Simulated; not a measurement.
An input meant for BMe2(iBu) (C₆H₁₅B) (charge 0, singlet; atoms displaced at random, 0.15 Å in each coordinate).

```yaml
crystal:
  periodic: [true, true, true]
  atoms:
    - {symbol: B, position_ang: [0.602950, 0.490365, 1.063344]}
    - {symbol: C, position_ang: [2.228337, 0.605011, 1.069214]}
    - {symbol: C, position_ang: [-0.390263, 1.857238, 0.910101]}
    - {symbol: C, position_ang: [-0.617871, -0.540296, 0.907052]}
    - {symbol: C, position_ang: [-0.962073, -1.034316, -0.534014]}
    - {symbol: C, position_ang: [0.382239, -1.634386, -1.400060]}
    - {symbol: C, position_ang: [-2.171577, -0.427271, -1.279903]}
    - {symbol: H, position_ang: [2.358429, -0.224387, 0.600140]}
    - {symbol: H, position_ang: [2.120732, 0.645816, 2.118086]}
    - {symbol: H, position_ang: [2.644915, 1.341428, 0.751654]}
    - {symbol: H, position_ang: [-1.254601, 1.893395, 0.826276]}
    - {symbol: H, position_ang: [-0.273344, 2.321164, -0.377047]}
    - {symbol: H, position_ang: [0.157152, 3.081954, 1.342984]}
    - {symbol: H, position_ang: [-1.463981, -0.412037, 1.696325]}
    - {symbol: H, position_ang: [0.745259, -1.554606, 1.457280]}
    - {symbol: H, position_ang: [-1.304765, -2.074490, -0.144910]}
    - {symbol: H, position_ang: [0.737870, -0.145351, -1.612033]}
    - {symbol: H, position_ang: [-0.046809, -1.943248, -2.281169]}
    - {symbol: H, position_ang: [1.072252, -2.018055, -1.057993]}
    - {symbol: H, position_ang: [-1.161827, 0.760734, -1.332422]}
    - {symbol: H, position_ang: [-2.641783, 0.038250, -0.195495]}
    - {symbol: H, position_ang: [-2.195830, -0.893462, -1.977584]}
basis:
  gaussian: {orbitals: def2-SVPD, fitting: {mean_field: cc-pVTZ-jkfit}}
hamiltonian: {xc: {name: wB97M-V}}
```

```sh
$ dft run in.yaml --threads 4 --pin off --events-out ev --progress --plain --max-ram 4787MiB
```

It prints (some lines left out):

```
Error: YAML parse error: error: line 2 column 3: crystal: missing field `lattice` (a structure is typed as `lattice` and `atoms`, a molecule's as `atoms` in Å alone, or read from a run's directory, `checkpoint`)
 --> <input>:2:3
1 | crystal:
2 |   periodic: [true, true, true]
3 |   atoms:
4 |     - {symbol: B, position_ang: [0.602950, 0.490365, 1.063344]}
```

In this input the species is marked periodic without a cell. The input was rejected before any iteration.

The calculation behind this (22 atoms in its input) lasted 0.05 s of wall time on 4 threads of Arm Neoverse V1. The host was shared with other jobs. The program was a development build.
